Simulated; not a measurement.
Total energies of Ti(OiPr)Cl3 (C3H7Cl3OTi) from the program at LC-ωPBE/def2-TZVP, gas phase (1 Eh = 27.2114 eV = 2625.5 kJ/mol). The reference geometry is relaxed at r2SCAN-D4/def2-SVP.

| state | geometry | energy (Eh) |
| --- | --- | --- |
| charge 0 singlet | reference | -2423.52525 |
| charge 1 doublet | reference | -2423.10994 |
| free Ti atom (triplet) | – | -849.15239 |
| free O atom (triplet) | – | -75.04943 |
| free C atom (triplet) | – | -37.82224 |
| free H atom (doublet) | – | -0.50601 |
| free Cl atom (doublet) | – | -460.02603 |

LC-ωPBE has ω = 0.4 bohr⁻¹.

Work out the vertical ionisation energy to the doublet.

E(charge 1 doublet) − E(charge 0 singlet) = -2423.10994 − (-2423.52525) = 0.41531 Eh = 11.30 eV. For comparison, −ε of the highest occupied level is 11.70 eV at this level, 0.40 eV more.

What is the binding energy per atom against free atoms?

Atoms: 1 × (-849.15239) + 1 × (-75.04943) + 3 × (-37.82224) + 7 × (-0.50601) + 3 × (-460.02603) = -2421.28870 Eh. Binding: -2421.28870 − (-2423.52525) = 2.23655 Eh = 60.86 eV, or 4.06 eV for each of 15 atoms (no zero-point energy, no counterpoise term).

Of two timed runs behind this (LC-wPBE/def2-TZVP single point; inputs of 15 atoms), the shorter took 9.5 s of wall time and the longer 58 s, on 4 threads of Arm Neoverse V1. Launch command: `dft run in.yaml --threads 4 --pin off --events-out ev --progress --plain --max-ram 4787MiB`. The hosts were shared, and the program was a development build.
